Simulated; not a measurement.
Results of a calculation; reference values are marked as such.
All-electron atom: Es V in [Rn] 5f9. Code: a radial shooting solver on a logarithmic mesh with Libxc functionals. Model: scalar-relativistic Kohn-Sham, BLYP, spin-polarised, spherical densities, point nucleus; open shells are filled with parallel spins first (spin-orbit coupling, left out, can overturn this in heavy ions).

Radial electron density D(r) = 4 pi r^2 rho(r):

```
   r/bohr * D(r) (the largest magnitude, 197, reaches the edge; | marks zero)
 0.002306 |                      *
 0.003125 |                            *
 0.004235 |                                  *
 0.005694 |                                       *
 0.007717 |                                        *
  0.01046 |                                      *
  0.01417 |                                   *
  0.01921 |                                     *
  0.02603 |                                              *
    0.035 |                                                      *
  0.04744 |                                                   *
  0.06429 |                                           *
  0.08713 |                                                 *
   0.1181 |                                                    *
   0.1588 |                                     *
   0.2152 |                                    *
   0.2916 |                                     *
   0.3952 |                    *
   0.5356 |             *
   0.7201 |           *
    0.976 |      *
    1.323 |   *
    1.793 | *
    2.429 *
    3.266 *
    4.427 *
```

D(r) has 4 maxima, at r = 0.00730, 0.0379, 0.107, 0.259 bohr, and minima at 0.0154, 0.0669, 0.186 bohr, inside which lie 1.82, 10.71, 30.16 electrons.

The run behind this took 0.36 s on one thread (processor not recorded).
